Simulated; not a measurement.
Basis sets compared for Cu(CO)(OH) (CHCuO₂). Charge 0, multiplicity 1. Geometry PBE0-D4/def2-TZVP. The program on 4 threads of Intel Xeon on a shared host; times are rough, and most runs start from earlier orbitals.

```tsv
atom	x (Å)	y (Å)	z (Å)
Cu1	0.1658	0.0923	0.0264
C2	-1.4704	0.5597	-0.4900
O3	-2.5127	0.8387	-0.8155
O4	1.8151	-0.2887	0.5302
H5	2.0023	-1.2021	0.7489
```

The 6-31G sets use Cartesian d functions.

Binding counts from free atoms (Cu doublet, C triplet, O triplet, H doublet) in the same basis, without a counterpoise term.

```json
{"level": "HF/STO-3G", "functions": "34", "energy (Eh)": "-1805.9176", "HOMO (eV)": "-4.39", "LUMO (eV)": "2.83", "binding per atom (eV)": "–", "wall time": "0.86 s"}
{"level": "HF/6-31G", "functions": "58", "energy (Eh)": "-1826.7252", "HOMO (eV)": "-10.15", "LUMO (eV)": "1.08", "binding per atom (eV)": "2.29", "wall time": "0.65 s"}
{"level": "HF/def2-TZVP", "functions": "144", "energy (Eh)": "-1827.1897", "HOMO (eV)": "-10.58", "LUMO (eV)": "1.59", "binding per atom (eV)": "2.41", "wall time": "1.7 s"}
{"level": "PBE-D4/def2-SVP", "functions": "78", "energy (Eh)": "-1828.8764", "HOMO (eV)": "-5.30", "LUMO (eV)": "-2.75", "binding per atom (eV)": "4.48", "wall time": "0.96 s"}
{"level": "PBE-D4/def2-TZVP (with forces)", "functions": "144", "energy (Eh)": "-1829.3646", "HOMO (eV)": "-5.85", "LUMO (eV)": "-3.06", "binding per atom (eV)": "4.38", "wall time": "3 s"}
{"level": "r2SCAN-D4/def2-TZVP", "functions": "144", "energy (Eh)": "-1829.6960", "HOMO (eV)": "-6.07", "LUMO (eV)": "-2.92", "binding per atom (eV)": "4.23", "wall time": "3.6 s"}
{"level": "PBE0-D4/def2-SVP", "functions": "78", "energy (Eh)": "-1828.8584", "HOMO (eV)": "-6.56", "LUMO (eV)": "-1.95", "binding per atom (eV)": "4.13", "wall time": "1.5 s"}
{"level": "PBE0-D4/def2-TZVP", "functions": "144", "energy (Eh)": "-1829.3371", "HOMO (eV)": "-7.09", "LUMO (eV)": "-2.16", "binding per atom (eV)": "4.08", "wall time": "3.2 s"}
```

Question: Estimate the rows for PBE-D4/def2-TZVPD, r2SCAN-D4/def2-TZVPD, PBE0-D4/def2-TZVPD.

Answer: 
```csv
level,functions,energy (Eh),HOMO (eV),LUMO (eV),binding per atom (eV),wall time
PBE-D4/def2-TZVPD,174,-1829.3691,-6.00,-3.17,4.39,2.3 s
r2SCAN-D4/def2-TZVPD,174,-1829.6995,-6.18,-3.00,4.24,3.7 s
PBE0-D4/def2-TZVPD,174,-1829.3410,-7.22,-2.27,4.09,3.4 s
```
